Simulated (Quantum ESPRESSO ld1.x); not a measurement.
One sound ld1.x (Quantum ESPRESSO 7.5) input for neutral protactinium gives E = -27192.298 hartree in 39 iterations:

```
 &input
    zed=91.0,
    iswitch=1,
    rel=1,
    lsd=1,
    dft='PZ',
    config='[Rn] 5f2 6d1 7s2',
    prefix='ld1',
    max_out_wfc=37,
    file_charge='ld1.rho',
 /
```

Changed or added lines, one case at a time, and what came of them:

- lsd=2: refused. The program stops in ld1_readin with "lsd not correct": lsd takes 0 or 1.
- config='[Rn] 5f2 6d1 7s2 5g1': refused. The program stops in el_config with "l not found:G": the config string knows s, p, d and f alone.
- xmin=-14.0: usable despite the warning. The mesh starts very near the nucleus, where rounding noise provokes warnings (final residual 4e-13); the energy differs from the default mesh by -0.000398 hartree, which is rather the error of the default start.
- tr2=1e-2: inaccurate. The cycle stops early, after 10 iterations, and the energy is off by -2.316 hartree against the sound run.
- dft='PBE': silently wrong. The run ends normally, but in this build (ld1.x 7.5) Etot and Exc of a spin-polarised run lack the gradient corrections of exchange and correlation and come out near their LSDA values (nitrogen, PBE: -54.132 hartree against -54.536 from two other codes). The eigenvalues and orbitals are those of the GGA; the energies must not be used.
- config='[Rn] 5f2 6d1 7s2 8s1': refused. The program stops in el_config with "wrong main quantum number": the config string takes n from 1 to 7 alone.
- dft='B3LPY': silently wrong. The misspelt name is read as B3LYP (index line 7 12 9 7), and as for B3LYP no exact exchange is computed, so the numbers are not those of the hybrid.
